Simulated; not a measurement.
Born–Oppenheimer molecular dynamics of ClFH7NOSi (12 atoms, charge 0, multiplicity 1). It starts from a rough guess of a transition structure, not a stationary point.

Computed with an electronic-structure code, UKS PBE0/STO-3G.

```
ensemble                      : NVE (velocity Verlet)
time step                     : 0.5 fs
steps asked                   : 150
starting velocities drawn for : 100 K
seed                          : 796621
```

Frames 1 fs apart, positions in Å, forces in eV/Å.

Velocities at 30.0 fs (Å/ps):

```
Si -1.91 -4.78 -12.33
F -2.03 -10.10 1.91
H 33.15 40.30 29.16
H -6.86 18.45 24.62
Cl 0.56 0.14 4.09
H 31.61 32.69 11.17
N -0.73 11.65 3.14
H 14.90 7.84 -24.13
O -0.54 0.47 4.62
H 30.16 26.04 3.20
H -17.97 25.89 2.14
H 5.55 -1.84 0.51
```

```xyz
12
Properties=species:S:1:pos:R:3:forces:R:3 time_fs=30.0 energy_less_start_eV=-0.934 T=819
Si -0.043 -0.064 -1.244 -0.84 1.47 -4.55
F -0.126 -1.514 -0.393 -0.09 -2.49 0.18
H 1.294 -0.426 -1.778 -0.70 0.19 0.10
H -1.461 -0.313 -1.658 0.99 0.17 0.01
Cl -0.075 1.903 -2.516 0.15 -1.02 0.84
H 0.222 0.099 1.199 0.22 -0.52 -0.23
N 0.077 0.884 0.231 0.03 2.88 2.49
H 0.175 -1.486 0.750 -0.28 0.04 -0.79
O 0.319 -0.972 1.693 -2.13 0.19 3.75
H 0.860 1.593 0.198 -0.22 -0.53 -0.19
H -0.755 1.512 0.420 0.32 -0.55 -0.46
H -0.640 -1.087 2.160 2.55 0.16 -1.14
12
Properties=species:S:1:pos:R:3:forces:R:3 time_fs=31.0 energy_less_start_eV=-1.018 T=884
Si -0.045 -0.069 -1.257 -0.39 1.95 -3.51
F -0.128 -1.525 -0.392 -0.07 -2.16 -0.37
H 1.323 -0.385 -1.749 -0.85 0.00 0.08
H -1.463 -0.294 -1.634 0.76 0.01 -0.15
Cl -0.075 1.903 -2.511 0.12 -1.03 0.75
H 0.254 0.129 1.209 -0.18 -0.97 -0.14
N 0.076 0.897 0.235 0.51 3.50 2.18
H 0.189 -1.478 0.723 -0.28 0.31 0.18
O 0.317 -0.971 1.699 -1.17 0.36 2.61
H 0.887 1.616 0.200 -1.20 -1.18 -0.24
H -0.771 1.535 0.420 0.94 -0.91 -0.53
H -0.623 -1.088 2.155 1.79 0.14 -0.88
12
Properties=species:S:1:pos:R:3:forces:R:3 time_fs=32.0 energy_less_start_eV=-1.061 T=917
Si -0.047 -0.073 -1.272 0.11 2.45 -2.36
F -0.130 -1.536 -0.390 -0.06 -1.81 -0.86
H 1.345 -0.344 -1.718 -0.90 -0.21 0.00
H -1.458 -0.275 -1.611 0.38 -0.16 -0.32
Cl -0.074 1.902 -2.507 0.09 -1.04 0.66
H 0.285 0.149 1.218 -0.56 -1.26 -0.05
N 0.076 0.912 0.241 0.87 3.16 1.71
H 0.200 -1.467 0.698 -0.24 0.46 1.05
O 0.316 -0.971 1.706 0.72 0.64 1.01
H 0.904 1.627 0.200 -1.60 -1.33 -0.28
H -0.777 1.549 0.415 1.10 -0.92 -0.46
H -0.589 -1.088 2.142 0.08 0.00 -0.11
12
Properties=species:S:1:pos:R:3:forces:R:3 time_fs=33.0 energy_less_start_eV=-1.039 T=900
Si -0.049 -0.076 -1.287 0.58 2.87 -1.17
F -0.132 -1.549 -0.388 -0.01 -1.41 -1.17
H 1.358 -0.305 -1.688 -0.82 -0.41 -0.11
H -1.450 -0.257 -1.591 -0.08 -0.31 -0.49
Cl -0.073 1.902 -2.502 0.06 -1.03 0.55
H 0.310 0.157 1.226 -0.88 -1.29 -0.01
N 0.076 0.929 0.247 1.08 1.90 1.16
H 0.208 -1.451 0.683 -0.23 0.44 1.52
O 0.314 -0.969 1.714 3.03 1.02 -0.60
H 0.906 1.626 0.197 -1.41 -0.98 -0.30
H -0.774 1.555 0.405 0.79 -0.59 -0.28
H -0.555 -1.088 2.128 -2.11 -0.21 0.91
12
Properties=species:S:1:pos:R:3:forces:R:3 time_fs=34.0 energy_less_start_eV=-1.008 T=877
Si -0.051 -0.078 -1.302 0.90 3.14 -0.01
F -0.134 -1.562 -0.388 0.10 -0.95 -1.22
H 1.363 -0.270 -1.659 -0.62 -0.59 -0.25
H -1.442 -0.242 -1.576 -0.53 -0.43 -0.64
Cl -0.073 1.901 -2.498 0.04 -0.99 0.45
H 0.327 0.154 1.234 -1.10 -1.04 -0.04
N 0.077 0.948 0.255 1.03 -0.12 0.62
H 0.214 -1.432 0.682 -0.30 0.22 1.42
O 0.315 -0.968 1.721 4.24 1.25 -1.36
H 0.894 1.617 0.191 -0.62 -0.19 -0.32
H -0.763 1.555 0.393 0.09 0.01 -0.05
H -0.541 -1.090 2.123 -3.23 -0.31 1.40
12
Properties=species:S:1:pos:R:3:forces:R:3 time_fs=35.0 energy_less_start_eV=-1.016 T=881
Si -0.053 -0.079 -1.318 0.96 3.23 1.05
F -0.136 -1.576 -0.388 0.26 -0.43 -1.07
H 1.362 -0.240 -1.632 -0.34 -0.73 -0.40
H -1.439 -0.231 -1.566 -0.80 -0.50 -0.73
Cl -0.072 1.900 -2.493 0.02 -0.94 0.33
H 0.333 0.140 1.242 -1.20 -0.54 -0.11
N 0.079 0.966 0.263 0.63 -2.43 0.20
H 0.218 -1.410 0.694 -0.44 -0.18 0.82
O 0.318 -0.965 1.728 3.21 1.13 -0.72
H 0.877 1.605 0.183 0.56 0.84 -0.37
H -0.752 1.555 0.380 -0.71 0.65 0.14
H -0.556 -1.094 2.130 -2.14 -0.11 0.86
12
Properties=species:S:1:pos:R:3:forces:R:3 time_fs=36.0 energy_less_start_eV=-0.962 T=841
Si -0.054 -0.078 -1.333 0.72 3.15 1.94
F -0.138 -1.591 -0.388 0.40 0.11 -0.85
H 1.358 -0.217 -1.609 -0.03 -0.83 -0.54
H -1.444 -0.225 -1.564 -0.81 -0.52 -0.75
Cl -0.071 1.898 -2.488 0.00 -0.87 0.22
H 0.328 0.122 1.249 -1.14 0.11 -0.21
N 0.081 0.983 0.271 0.01 -4.13 -0.07
H 0.217 -1.390 0.714 -0.57 -0.66 -0.04
O 0.322 -0.962 1.734 0.99 0.78 0.63
H 0.865 1.601 0.171 1.51 1.63 -0.41
H -0.747 1.561 0.369 -1.13 1.01 0.24
H -0.591 -1.100 2.146 0.05 0.23 -0.15
12
Properties=species:S:1:pos:R:3:forces:R:3 time_fs=37.0 energy_less_start_eV=-0.862 T=764
Si -0.055 -0.077 -1.347 0.25 2.95 2.62
F -0.140 -1.605 -0.389 0.50 0.59 -0.66
H 1.354 -0.203 -1.591 0.24 -0.89 -0.65
H -1.456 -0.224 -1.569 -0.56 -0.51 -0.72
Cl -0.071 1.897 -2.483 -0.01 -0.79 0.11
H 0.312 0.104 1.254 -0.93 0.74 -0.29
N 0.083 0.997 0.279 -0.38 -4.41 -0.29
H 0.210 -1.377 0.734 -0.62 -1.07 -0.82
O 0.328 -0.958 1.741 -0.88 0.44 1.71
H 0.867 1.613 0.154 1.47 1.59 -0.35
H -0.752 1.577 0.360 -0.85 0.88 0.21
H -0.625 -1.103 2.159 1.77 0.48 -0.87
12
Properties=species:S:1:pos:R:3:forces:R:3 time_fs=38.0 energy_less_start_eV=-0.808 T=722
Si -0.056 -0.075 -1.361 -0.27 2.69 3.11
F -0.141 -1.618 -0.390 0.52 0.97 -0.54
H 1.352 -0.197 -1.579 0.39 -0.92 -0.72
H -1.474 -0.228 -1.581 -0.13 -0.47 -0.65
Cl -0.070 1.895 -2.478 -0.01 -0.70 0.01
H 0.287 0.094 1.256 -0.60 1.12 -0.30
N 0.085 1.008 0.287 -0.36 -3.39 -0.65
H 0.198 -1.374 0.746 -0.52 -1.23 -1.19
O 0.333 -0.955 1.749 -1.91 0.23 1.97
H 0.883 1.639 0.135 0.46 0.77 -0.10
H -0.765 1.601 0.353 -0.08 0.38 0.13
H -0.643 -1.102 2.166 2.51 0.55 -1.07
12
Properties=species:S:1:pos:R:3:forces:R:3 time_fs=39.0 energy_less_start_eV=-0.799 T=715
Si -0.057 -0.072 -1.373 -0.67 2.43 3.42
F -0.142 -1.632 -0.392 0.48 1.23 -0.49
H 1.353 -0.200 -1.575 0.38 -0.91 -0.75
H -1.493 -0.236 -1.599 0.34 -0.43 -0.56
Cl -0.069 1.893 -2.473 -0.01 -0.61 -0.08
H 0.257 0.094 1.255 -0.18 1.12 -0.21
N 0.087 1.017 0.294 -0.22 -1.95 -1.14
H 0.181 -1.382 0.747 -0.29 -1.07 -1.02
O 0.337 -0.950 1.758 -2.11 0.19 1.31
H 0.902 1.672 0.115 -0.72 -0.27 0.25
H -0.779 1.628 0.347 0.73 -0.20 0.06
H -0.638 -1.095 2.162 2.27 0.45 -0.79
12
Properties=species:S:1:pos:R:3:forces:R:3 time_fs=40.0 energy_less_start_eV=-0.784 T=703
Si -0.058 -0.068 -1.385 -0.84 2.16 3.61
F -0.143 -1.644 -0.393 0.39 1.38 -0.50
H 1.359 -0.211 -1.577 0.20 -0.86 -0.74
H -1.508 -0.249 -1.622 0.75 -0.38 -0.46
Cl -0.069 1.891 -2.468 0.00 -0.52 -0.15
H 0.225 0.104 1.253 0.28 0.76 -0.04
N 0.088 1.024 0.300 -0.19 -0.81 -1.65
H 0.161 -1.400 0.738 0.04 -0.64 -0.48
O 0.339 -0.946 1.767 -1.42 0.37 -0.07
H 0.916 1.703 0.097 -1.47 -1.04 0.55
H -0.786 1.654 0.341 1.21 -0.63 0.03
H -0.612 -1.085 2.150 1.05 0.20 -0.10
12
Properties=species:S:1:pos:R:3:forces:R:3 time_fs=41.0 energy_less_start_eV=-0.710 T=646
Si -0.060 -0.063 -1.395 -0.77 1.86 3.73
F -0.144 -1.656 -0.395 0.29 1.45 -0.56
H 1.366 -0.231 -1.586 -0.09 -0.77 -0.70
H -1.517 -0.265 -1.650 1.02 -0.32 -0.36
Cl -0.068 1.888 -2.463 0.01 -0.42 -0.20
H 0.195 0.122 1.250 0.73 0.22 0.16
N 0.090 1.031 0.306 -0.29 -0.26 -2.09
H 0.142 -1.425 0.725 0.37 -0.12 0.13
O 0.341 -0.942 1.777 0.05 0.72 -1.74
H 0.915 1.725 0.085 -1.63 -1.40 0.72
H -0.782 1.673 0.336 1.25 -0.80 0.04
H -0.576 -1.073 2.138 -0.95 -0.17 0.87
```

Of the whole run (75 fs, mean temperature of the second half 691 K): The conserved energy stayed within 0.61 meV per atom of its start (net change -0.49 meV per atom), so the integration is sound. The system heated up, since it started high on the potential surface and ran downhill. A run of 0.075 ps of so small a system gives no equilibrium averages. The orbitals stay closed-shell, which can raise the energy where a bond breaks towards radicals; this wasn't checked here. Limits of this set-up: minimal basis.

Time of the run: 14 min on 1 thread of Intel(R) Xeon(R) Platinum 8259CL CPU @ 2.50GHz (Skylake/Cascade Lake) (shared host), peak memory 0.17 GiB.
